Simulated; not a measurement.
Computed with an electronic-structure code on PBE0-D4/def2-TZVP structures; ΔE is electronic, products minus reactants. CBS: MP2 limit from def2 TZ/QZ plus the TZ coupled-cluster correction, frozen cores. This one scheme is used for every species. DFT in def2-TZVPP. For V outer-core shells are correlated without core-valence functions, which leaves a few kJ/mol of doubt a bond. Scalar relativity is left out up to krypton. One conformer a species, not always the lowest.

Consider the formal hydrolysis of a V–N bond: `C[N](C)[V](=[NH])([NH2])[NH2]` + H₂O → `[NH]=[V]([NH2])([NH2])[OH]` + dimethylamine.

`C[N](C)[V](=[NH])([NH2])[NH2]`:

Cartesian coordinates in Å:
```
C 0.215 1.795 -0.352
N -0.148 0.443 -0.707
C -0.407 0.278 -2.112
V 0.035 -0.802 0.616
N -0.222 -2.259 -0.063
N -1.171 -0.277 1.943
N 1.703 -0.867 1.396
H -0.580 2.498 -0.637
H 1.140 2.109 -0.856
H 0.361 1.888 0.727
H -0.643 -0.761 -2.328
H 0.465 0.575 -2.713
H -1.250 0.908 -2.429
H -0.680 -3.155 -0.171
H -1.227 -0.781 2.817
H -2.078 0.104 1.712
H 2.129 -0.067 1.845
H 2.358 -1.627 1.311
```

H₂O:

Cartesian coordinates in Å:
```
O -0.256 -0.124 -0.266
H 0.110 -0.622 0.468
H 0.146 0.745 -0.202
```

`[NH]=[V]([NH2])([NH2])[OH]`:

Cartesian coordinates in Å:
```
N 0.008 1.649 0.190
V -0.134 0.048 0.167
N 1.562 -0.601 0.450
N -0.793 -0.365 -1.499
O -1.230 -0.605 1.413
H 0.018 2.653 0.302
H 2.408 -0.058 0.490
H 1.757 -1.592 0.474
H -0.920 0.276 -2.264
H -0.967 -1.319 -1.782
H -1.710 -0.087 2.059
```

`CNC`:

```xyz
10

C     0.534    0.999   -0.421
N     0.497   -0.436   -0.259
C    -0.569   -0.873    0.612
H     1.318    1.274   -1.131
H     0.778    1.467    0.537
H    -0.417    1.436   -0.769
H     0.406   -0.881   -1.163
H    -0.385   -0.504    1.626
H    -0.591   -1.963    0.657
H    -1.570   -0.518    0.310
```

Problem. Is it downhill or uphill in electronic energy at CCSD(T)/CBS, and by how much? (Estimate.)

Solution. The calculation gave: Downhill: ΔE = -3.7 kcal/mol.

Problem. What do these levels give: PBE, HF/def2-TZVPP, SCS-MP2/def2-TZVPP, CCSD/def2-TZVPP, CCSD(T)/def2-TZVPP, SCS-MP2/def2-QZVPP? (Estimate.)

Solution. Computed: PBE -8.9, HF/def2-TZVPP -13.6, SCS-MP2/def2-TZVPP -4.8, CCSD/def2-TZVPP -6.1, CCSD(T)/def2-TZVPP -4.3, SCS-MP2/def2-QZVPP -4.4 kcal/mol.

Largest T1 diagnostic among the species: 0.030, so the coupled-cluster value is less sure than usual.

The D4 term adds +3.3 kcal/mol with B3LYP and +2.0 kcal/mol with PBE0; it sums over pairs of atoms, weighted by their polarisabilities, and B3LYP, whose exchange is more repulsive, gets the larger term. In def2-TZVPP, CCSD(T) changes the Hartree–Fock value by +9.3 kcal/mol (the triples alone add +1.8 kcal/mol) and MP2 changes it by +11.0 kcal/mol.

B3LYP here is the variant with VWN-RPA as its local correlation; programs differ in this.

Wall-clock times of runs on species here (3 to 18 atoms): CCSD(T)/def2-QZVPP single point, 1.4 s on 2 threads; PBE0-D4/def2-TZVPP single point (4 runs), 0.2 to 11 s each on 2 to 4 threads, plus one NVIDIA H100 GPU for one of the runs; MP2/def2-QZVPP single point (3 runs), 8 s to 2.3 min each on 2 to 4 threads, plus one NVIDIA H100 GPU for one of the runs; CCSD(T)/def2-TZVPP single point (4 runs), 0.3 s to 9.7 min each on 2 to 4 threads, plus one NVIDIA H100 GPU for one of the runs; PBE0-D4/def2-TZVP relaxation (4 runs), 0.8 s to 5 min each on 2 to 4 threads, plus one NVIDIA H100 GPU for one of the runs; PBE0-D4/def2-TZVP vibrational analysis (3 runs), 0.8 s to 6.2 min each on 2 to 4 threads. The processor was Intel Xeon at 2.5 GHz (where recorded). Some hosts and some GPUs were shared, and the program was a development build.
